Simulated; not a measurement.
One composition, many first guesses: TeH2. Multiplicity 1 throughout.

Calculation: frozen-core CCSD(T)/def2-TZVP with def2 ECPs, restricted.

|  | start | first stationary point | final structure | point group | ΔE (kcal/mol) |
|---|---|---|---|---|---|
| A | bent 120 | minimum | same bonds, bent, 90° | C2v | 0.0 |
| B | bent 150 | minimum | same bonds, bent, 90° | C2v | 0.0 |
| C | bent 90 | minimum | same bonds, bent, 91° | C2v | 0.0 |
| D | linear | saddle of order 2 (D∞h; linear; against the end: H–Te 1.60 against 1.65 Å; sorted bond angles differing by up to 90°) | same bonds, bent, 90° | C2v | 0.0 |

A symmetric start tends to keep its symmetry and may stop on a saddle point; such points were followed down their imaginary modes. ΔE is the electronic energy of the final structure above the lowest one found. Bonds are judged by distance (1.2 times the sum of covalent radii, 1.32 for bridging hydrogen, 1.5 where pieces are held stiffly; atoms across a flat four-ring of two O, N, S or halogen bridges, and doubly bridged s-block atoms, are not joined). A few starts can't show that the lowest structure is among them.
Frozen orbitals beyond the core potentials: 4.
